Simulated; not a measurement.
Reactions of H₆SiSn, SMILES `[SiH3][SnH3]`.

Calculated with an electronic-structure code (gas phase, PBE0-D4/def2-TZVP geometries, no zero-point term in ΔE). CBS: MP2 limit from def2 TZ/QZ plus the TZ coupled-cluster correction, frozen cores. This one scheme is used for every species. Elements past krypton have def2 core potentials. For Ge, In, Sb, Se, Sn outer-core shells are correlated without core-valence functions, which leaves a few kJ/mol of doubt a bond. Scalar relativity is left out up to krypton. Each species was taken in one conformer, which may not be the lowest.

| reaction | MP2/CBS(def2) (kJ/mol) |
| --- | --- |
| `[SiH3][SnH3]` + `CCB(C)O` → `CCB(C)[SiH3]` + `[OH][SnH3]` | 180 |
| `[SiH3][SnH3]` + `C#CN` → `C#CN[SiH3]` + `[SnH4]` | -22 |
| `[SiH3][SnH3]` → `[SnH4]` + `[SiH2]` | 287 |
| `[SiH3][SnH3]` + `C#[C][InH][Cl]` → `[SiH3][SnH2][Cl]` + `C#[C][InH2]` | 34 |
| `[SiH3][SnH3]` + `[SH][SnH2][SeH]` → `S[SiH2][SnH3]` + `[SeH][SnH3]` | 14 |
| `[SiH3][SnH3]` + `[SiH3]C=S` → `S=C[SiH2][SnH3]` + SiH₄ | -8 |
| `[SiH3][SnH3]` + `OC(O)F` → `OC(O)(F)[SiH3]` + `[SnH4]` | 68 |
| `[SiH3][SnH3]` + `O[SiH2][SiH2][GeH3]` → `O[SiH2][SiH2][SnH3]` + `[SiH3][GeH3]` | -3 |
| `[SiH3][SnH3]` + `[OH][Sb]([F])[F]` → `[OH][SnH3]` + `[F][Sb]([F])[SiH3]` | 73 |
| `[SiH3][SnH3]` + `BC(=C)CC` → `BC(=C)C[SiH3]` + `[CH3][SnH3]` | 0 |

(1) Give the CCSD(T)/CBS values in the same order. (Best estimate.)

Largest T1 diagnostic: 0.015, for `[SiH3]C=S`.

Answers

(1) The calculation gave: 179, -19, 268, 33, 13, -5, 66, -3, 68, 6 kJ/mol.

Wall times of runs on species here (3 to 16 atoms): PBE0-D4/def2-TZVP relaxation (27 runs), 1.3 s to 2.1 min each; PBE0-D4/def2-TZVP vibrational analysis (22 runs), 0.9 s to 3.2 min each. They ran on 2 to 4 threads of various AMD EPYC, Arm Neoverse and Intel Xeon processors (where recorded). Some hosts were shared, and the program was a development build.
